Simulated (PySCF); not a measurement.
C6H4F3NS.
Atom-mapped SMILES: `[F:1][C:2]([F:3])([F:4])[S:5][c:6]1[cH:7][cH:8][cH:9][n:10][cH:11]1` (hydrogens: H12 on C7; H13 on C8; H14 on C9; H15 on C11)

Geometry (PBE0-D3(BJ)/def2-SVP, Å), atoms numbered from 1 in this order:
```
atom  x, y, z in Å
F1     2.094    1.390   -1.154
C2     2.598    0.565   -0.240
F3     2.632   -0.648   -0.782
F4     3.840    0.943    0.030
S5     1.661    0.598    1.316
C6     0.100    0.042    0.677
C7    -0.853    0.950    0.213
C8    -2.067    0.451   -0.248
C9    -2.272   -0.929   -0.221
N10   -1.367   -1.799    0.221
C11   -0.208   -1.323    0.661
H12   -0.637    2.020    0.215
H13   -2.846    1.120   -0.622
H14   -3.219   -1.351   -0.574
H15    0.530   -2.048    1.023
```

Level of theory: TDDFT PBE0/def2-SVPD, vertical, gas phase, core orbitals frozen in the response (PySCF 2.14.0, density-fitted response routines).

Ground-to-excited transition dipoles (e·a0, same axes as the geometry; the sign carries no meaning), for the states with f of 0.002 or more among the lowest 10:

```json
{"state": "S2", "E (hartree)": "0.1778", "μx": "-0.067", "μy": "-0.010", "μz": "0.139"}
{"state": "S4", "E (hartree)": "0.2019", "μx": "0.588", "μy": "0.163", "μz": "0.166"}
{"state": "S6", "E (hartree)": "0.2245", "μx": "0.752", "μy": "0.509", "μz": "0.074"}
{"state": "S8", "E (hartree)": "0.2552", "μx": "0.841", "μy": "-0.099", "μz": "0.271"}
{"state": "S9", "E (hartree)": "0.2560", "μx": "0.201", "μy": "-0.607", "μz": "0.178"}
{"state": "S10", "E (hartree)": "0.2567", "μx": "0.871", "μy": "-0.444", "μz": "0.241"}
```

Task: Work out the oscillator strengths.

Result: f = (2/3) ΔE |μ|² with ΔE in hartree (27.2114 eV).

```csv
state,|μ|² (au),|μ| (D),f
S2,0.024,0.39,0.003
S4,0.400,1.61,0.054
S6,0.829,2.31,0.124
S8,0.790,2.26,0.134
S9,0.441,1.69,0.075
S10,1.013,2.56,0.173
```

Task: Which bond between heavy atoms lies closest to the direction of the S10 transition dipole?

Result: C6–C7 and C9–N10, at 17° from it; next F1–C2 at 40°.

Task: What angle do the transition dipoles of S6 and S10 make?

Result: |cos θ| = |μa·μb| / (|μa| |μb|) = 0.49, so θ ≈ 61° (taken between 0 and 90°, since the signs are arbitrary).

Task: What peak molar absorption coefficient would the strongest computed level give as a lone Gaussian band 0.5 eV wide at half height?

Result: ε(max) = 2.175×10⁸ f / FWHM, with the width in cm⁻¹. S10: 2.175×10⁸ × 0.1734 / 4033 ≈ 9300 L mol⁻¹ cm⁻¹.

The run took 70 s wall, 2.6 min CPU (with the writing of density and orbital grids) on Intel Xeon Platinum 8259CL at 2.50 GHz, 2 threads, on a shared host, and the process peaked at 1.5 GiB of memory.

One conformer stands for the species.
